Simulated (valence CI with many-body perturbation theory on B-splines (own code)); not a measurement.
## Sg75+: what the settings do

Computed by valence CI with perturbative core correlation (CI+MBPT): three valence electrons over a frozen Dirac-Fock core [Ar] 3d10, radial functions for each j: 6 s, 6 p, 5 d, 3 f, 1 g, with the one-electron correlation potential Σ1, the two-electron term Σ2, the three-electron term Σ3, Breit, model QED; selected CI, second order for the rest, scaled by the run's own slope (own B-spline code, finite nucleus).

The last digits are not significant, and no measured levels were compared; by estimate large intervals hold to a few tenths of a per cent, small ones and those within an open d or f shell to about a per cent.

The reference run has the lowest level (4s^2 4p1/2) J=1/2 and an ionisation energy of 6570.67 eV. Its largest variational space holds 3026 state functions.

Levels are named by their leading jj configuration (3d3/2^4 stands for four electrons in 3d with j = 3/2), which in mixed levels can hold well under half, so a name can repeat and another be missing. Letters in brackets count levels of one name in rising energy.

Changed runs:
A. correlating orbitals by l 3 3 3 2 1 → 4 4 3 0 0; three-electron term on → off
B. natural orbitals for correlation on → off
C. three-electron term on → off
D. scale of Σ1 1 → 0 (bad on purpose)

Excitation energies of the reference run in cm⁻¹, and shifts in cm⁻¹:

```
                     Level  Reference       A      B      C      D
        (4s 4p1/2^2) J=1/2    1554790     +16   -250    -91  +2175
        (4s^2 4p3/2) J=3/2    5625990     +64   -525    -38  -6086
(4s 4p1/2 4p3/2) J=3/2 [a]    6982310    -638  -1145   -262  -3895
    (4s 4p1/2 4p3/2) J=5/2    7103390    -103   -944   -196  -3908
(4s 4p1/2 4p3/2) J=3/2 [b]    7252780    +324   -748    -79  -3845
    (4s 4p1/2 4p3/2) J=1/2    7277020    +312   -730    -98  -3935
        (4s^2 4d3/2) J=3/2    7917340   +1287   -323    -33  -2454
     (4p1/2^2 4p3/2) J=3/2    8798920     -46  -1142   -203  -1684
        (4s^2 4d5/2) J=5/2    8954590   +1154   -504    -52  -4538
(4s 4p1/2 4d3/2) J=3/2 [a]    9155570    -214  -1273   -305   -177
    (4s 4p1/2 4d3/2) J=5/2    9273410    +464  -1015   -218   -173
    (4s 4p1/2 4d3/2) J=1/2    9448360   +1242   -640    -92   -201
    Ionisation energy (eV)    6570.67  +0.012  -0.23  +0.07  -2.58
```

Time and hardware: 5 timed runs behind this needed 22 to 34 s of wall time each (median 26 s), on one thread of Intel Xeon Platinum 8375C (Ice Lake). The hosts were shared, so the times are rough.
